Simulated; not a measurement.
# Abstraction of Cl: SiH3Cl + SnH3 → SiH3 + SnH3Cl

Species: SiH3Cl `[SiH3]Cl`, singlet; SnH3 `[SnH3]`, doublet; SiH3 (silyl radical) `[SiH3]`, doublet; SnH3Cl `[Cl][SnH3]`, singlet. A radical takes Cl: the energy is the difference in strength between the Si–Cl bond broken and the Sn–Cl bond made.

Shapes, held fixed at every level: PBE0-D4/def2-TZVP. Programs: an electronic-structure code. The zero-point and thermal change to 298 K, harmonic and unscaled (PBE0-D4/def2-TZVP), is -2.2 kJ/mol.

```json
{"level": "PBE-D4/def2-TZVPP", "kind": "GGA", "ΔH(298 K) (kJ/mol)": "+60.6", "less CCSD(T)/def2-TZVPP": "-4.2", "core time (sum over the molecules)": "7.9 s"}
{"level": "r2SCAN-D4/def2-TZVPP", "kind": "meta-GGA", "ΔH(298 K) (kJ/mol)": "+61.3", "less CCSD(T)/def2-TZVPP": "-3.5", "core time (sum over the molecules)": "18 s"}
{"level": "BHLYP-D4/def2-TZVPP", "kind": "global hybrid", "ΔH(298 K) (kJ/mol)": "+64.9", "less CCSD(T)/def2-TZVPP": "+0.1", "core time (sum over the molecules)": "9.3 s"}
{"level": "PBE0-D4/def2-TZVPP", "kind": "global hybrid", "ΔH(298 K) (kJ/mol)": "+61.9", "less CCSD(T)/def2-TZVPP": "-2.9", "core time (sum over the molecules)": "7.8 s"}
{"level": "wB97M-V/def2-TZVPP", "kind": "range-separated hybrid", "ΔH(298 K) (kJ/mol)": "+73.7", "less CCSD(T)/def2-TZVPP": "+8.9", "core time (sum over the molecules)": "32 s"}
{"level": "MP2/def2-SVP", "kind": "perturbation theory", "ΔH(298 K) (kJ/mol)": "+61.1", "less CCSD(T)/def2-TZVPP": "-3.7", "core time (sum over the molecules)": "–"}
{"level": "CCSD(T)/def2-SVP", "kind": "coupled cluster or CI", "ΔH(298 K) (kJ/mol)": "+60.7", "less CCSD(T)/def2-TZVPP": "-4.1", "core time (sum over the molecules)": "5.4 s"}
{"level": "CCSD(T)/def2-TZVPP", "kind": "coupled cluster or CI", "ΔH(298 K) (kJ/mol)": "+64.8", "less CCSD(T)/def2-TZVPP": "0.0", "core time (sum over the molecules)": "38 s"}
```

The highest level, CCSD(T)/def2-TZVPP, gives ΔH(298 K) = +64.8 kJ/mol; the levels span +60.6 to +73.7. The column of differences is taken from that level and isn't an error. No measured value is set beside it here. Open shells run unrestricted unless RO is named. For atoms past krypton def2 sets carry core potentials with scalar relativity. Correlated rows may include outer-core shells of Sn, which these sets cover unevenly. Core time is wall time times threads, on shared x86 and Arm servers, and rough.

Timing: 32 timed runs behind this (inputs of 4 to 5 atoms) needed 0.41 to 19 s of wall time each (median 1.4 s), on 2 threads of AMD EPYC 7R13 (where recorded). Among them: CCSD(T)/def2-SVP single point (4 runs), 0.41 to 0.91 s each; PBE0-D4/def2-TZVPP single point (4 runs), 0.6 to 1.1 s each; BHLYP-D4/def2-TZVPP single point (4 runs), 1.1 to 1.2 s each; r2SCAN-D4/def2-TZVPP single point (4 runs), 1.6 to 2.9 s each; wB97M-V/def2-TZVPP single point (4 runs), 3.3 to 4.7 s each; PBE0-D4/def2-TZVP vibrational analysis (4 runs), 13 to 19 s each. The times give a sense of scale, and aren't a controlled comparison. Some hosts were shared with other jobs. The program was a development build.
